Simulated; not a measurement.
C2H6BN (`CN1BC1`), 10 atoms. Total charge 0; spin multiplicity 1. All runs use 2 threads of an Arm Neoverse V2 on a shared host. Correlated methods freeze the cores.

Question: Give the basis size and wall time and peak host memory of each of these runs. RHF-CCSD(T)/def2-SVP energy; RKS ωB97M-V/def2-TZVPP energy and forces; RKS PBE-D4/def2-TZVPP energy and forces; RKS PBE0-D4/def2-SVP energy; RKS PBE0-D4/def2-TZVP frequencies; RKS B3LYP-D4/def2-TZVPP energy and forces; RHF-MP2/def2-QZVPP energy; RKS BLYP-D4/def2-TZVPP energy; RKS ωB97M-V/def2-SVP energy; direct RPA on PBE orbitals/def2-TZVPP energy; RHF-CCSD(T)/def2-TZVPP energy; RKS PBE0-D4/def2-QZVPP energy. (An estimate is asked.)

Answer: The calculation gave: Other jobs shared the machine, so times are rough.

```csv
level,job,functions,wall time,peak host memory (GiB)
RKS PBE0-D4/def2-SVP,energy,86,1.1 s,0.43
RKS BLYP-D4/def2-TZVPP,energy,208,2.1 s,0.2
RKS PBE-D4/def2-TZVPP,energy and forces,208,2.3 s,0.2
RHF-CCSD(T)/def2-SVP,energy,86,3.3 s,0.43
RKS B3LYP-D4/def2-TZVPP,energy and forces,208,3.4 s,0.43
RKS ωB97M-V/def2-SVP,energy,86,3.7 s,0.43
direct RPA on PBE orbitals/def2-TZVPP,energy,208,5.5 s,0.43
RKS PBE0-D4/def2-QZVPP,energy,408,7 s,0.96
RKS ωB97M-V/def2-TZVPP,energy and forces,208,11 s,0.54
RHF-MP2/def2-QZVPP,energy,408,23 s,2
RHF-CCSD(T)/def2-TZVPP,energy,208,77 s,2.9
RKS PBE0-D4/def2-TZVP,frequencies,160,100 s,0.43
```

B3LYP here is the variant with VWN-RPA as its local correlation; programs differ in this.
